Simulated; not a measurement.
CH2F2Se, closed shell: a trajectory.

Input (in.yaml):

```yaml
crystal:
  periodic: [false, false, false]
  atoms:
    - {symbol: C, position_ang: [-0.152757, -0.200540, -0.425923]}
    - {symbol: F, position_ang: [-0.200050, 0.938997, -1.138812]}
    - {symbol: F, position_ang: [0.358305, -1.164607, -1.212771]}
    - {symbol: H, position_ang: [-1.168708, -0.472144, -0.132896]}
    - {symbol: Se, position_ang: [1.026181, -0.037538, 1.132240]}
    - {symbol: H, position_ang: [0.136829, 0.935832, 1.778262]}
basis:
  gaussian: {orbitals: def2-SVP}
hamiltonian: {xc: pbe0, dispersion: d4}
md: {n_steps: 30, timestep: -0.5, temperature: 700, ensemble: nvt_nose_hoover, seed: 503, initial_velocities: maxwell_boltzmann}
```

Launched with

```bash
dft run in.yaml --threads 4 --pin off --events-out ev --progress --plain --max-ram 9574MiB
```

Output of the program:

```
Error: invalid value for `md.timestep`: must be finite and > 0; got -0.5 fs
```

Hardware: 4 CPU threads of an Arm Neoverse V1, shared host. Wall time about 0.05 s.


The program refused the input. A timestep must be positive.